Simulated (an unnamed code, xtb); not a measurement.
Isomers of C4H11BSi2 in order of energy

4 gas-phase structures of C4H11BSi2, from a drawn sample of its isomers (lower ones may exist). Each was relaxed with GFN2-xTB; where two conformers were screened, the lower at r2SCAN-D4/def2-SVP//GFN2-xTB is listed:

A. `C=C1[SiH2]BC[Si@@H]1C`, a singlet
B. `B[SiH2]C#C[SiH2]CC`, a singlet
C. `C#C[SiH2]CCB[SiH3]`, a singlet
D. `B[C@@H](C#C)[SiH2]C[SiH3]`, a singlet

**Question.** Which do you expect lowest at r2SCAN-D4/def2-SVP//GFN2-xTB, and how would the others follow?

**Answer.** Calculated order at r2SCAN-D4/def2-SVP//GFN2-xTB: A (0.0), D (161.7), B (174.5), C (198.2) kJ/mol.

Energies above the lowest of each column, in kJ/mol; the last columns are at r2SCAN-D4/def2-SVP geometries and were run for some of them only (a dash: not run or not comparable):

```json
{"structure": "A", "GFN2-xTB": "0.0", "HF/STO-3G": "0.0", "r2SCAN-D4/def2-SVP//GFN2-xTB": "0.0", "r2SCAN-D4/def2-SVP": "0.0", "CCSD(T)/def2-SVP + ΔMP2/def2-TZVPP": "0.0"}
{"structure": "D", "GFN2-xTB": "21.1", "HF/STO-3G": "183.4", "r2SCAN-D4/def2-SVP//GFN2-xTB": "161.7", "r2SCAN-D4/def2-SVP": "167.0", "CCSD(T)/def2-SVP + ΔMP2/def2-TZVPP": "144.9"}
{"structure": "B", "GFN2-xTB": "49.0", "HF/STO-3G": "141.1", "r2SCAN-D4/def2-SVP//GFN2-xTB": "174.5", "r2SCAN-D4/def2-SVP": "177.4", "CCSD(T)/def2-SVP + ΔMP2/def2-TZVPP": "147.0"}
{"structure": "C", "GFN2-xTB": "72.3", "HF/STO-3G": "199.8", "r2SCAN-D4/def2-SVP//GFN2-xTB": "198.2", "r2SCAN-D4/def2-SVP": "–", "CCSD(T)/def2-SVP + ΔMP2/def2-TZVPP": "–"}
```

Every level run on A puts it lowest or level with the lowest. Flexible structures stand in one conformer each, not always the lowest. Frequencies (GFN2-xTB) were run for A, B, D alone. ΔMP2 is the change of the MP2 energy from the smaller to the larger basis.

Over these structures GFN2-xTB departs from r2SCAN-D4/def2-SVP//GFN2-xTB by 49.0 kJ/mol on average once a common shift is removed. The r2SCAN-D4/def2-SVP//GFN2-xTB energy: about 2.3 s on a shared host (unnamed code).

Hardware used for the timed runs behind this: 4 threads of Arm Neoverse V1. The machines were shared with other jobs. The unnamed code was a development build.
